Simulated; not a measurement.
Reactions of CH7BO3Si (`OB(O)OC[SiH3]`).

Program: an electronic-structure code. Geometries: PBE0-D4/def2-TZVP. ΔE: electronic, gas phase. CBS: MP2 limit from def2 TZ/QZ plus the TZ coupled-cluster correction, frozen cores. This one scheme is used for every species. Functionals use def2-TZVPP. B3LYP here is the variant with VWN-RPA as its local correlation; programs differ in this. For Br, Ge outer-core shells are correlated without core-valence functions, which leaves a few kJ/mol of doubt a bond. Scalar relativity is left out up to krypton. Each species was taken in one conformer, which may not be the lowest.

```csv
reaction,B3LYP-D4 (kJ/mol),CCSD(T)/CBS(def2) (kJ/mol)
`OB(O)OC[SiH3]` + `[SiH3][NH][AlH][Cl]` → `[SiH3][N]([SiH3])[AlH][Cl]` + `COB(O)O`,-86,-89
`OB(O)OC[SiH3]` + `CO[SiH](N)O` → `CO[SiH](N)O[SiH3]` + `COB(O)O`,-142,-139
`OB(O)OC[SiH3]` + `C=C` → `C=CCOB(O)O` + SiH₄,-10,-9
`OB(O)OC[SiH3]` + `C=CC(=C)C` → `C=C(C)[SiH3]` + `C=CCOB(O)O`,-4,-7
`OB(O)OC[SiH3]` + `[CH3][Al]([OH])[OH]` → `[CH3][Al]([OH])[O][SiH3]` + `COB(O)O`,-145,-143
`OB(O)OC[SiH3]` + `[NH2][GeH2][CH2]O` → `[NH2][GeH2][B](O)O` + `OCOC[SiH3]`,143,147
`OB(O)OC[SiH3]` + `[SiH3]Br` → `[SiH3]C[SiH2]Br` + `OB(O)O`,-131,-141
`OB(O)OC[SiH3]` + `O=Cc1cccs1` → `OB(O)c1cccs1` + `O=COC[SiH3]`,46,45
`OB(O)OC[SiH3]` + `C1C[SiH2]1` → `[SiH3]C[SiH]1CC1` + `OB(O)O`,-125,-134
`OB(O)OC[SiH3]` + `C[Si](O)([SiH3])S` → `O[Si]([SiH3])([SiH3])S` + `CCOB(O)O`,3,5
```

Largest T1 diagnostic: 0.015, for `O=COC[SiH3]`.

Wall-clock times of runs on species here (5 to 15 atoms): PBE0-D4/def2-TZVPP single point (27 runs), 0.45 to 9.5 s each on 2 to 4 threads, plus one NVIDIA H100 GPU for 6 of the runs; PBE0-D4/def2-TZVP vibrational analysis (14 runs), 9 s to 3.2 min each on 2 to 4 threads, plus one NVIDIA H100 GPU for one of the runs. They ran on various AMD EPYC, Arm Neoverse and Intel Xeon processors (where recorded). Some hosts and some GPUs were shared with other jobs. The program was a development build.
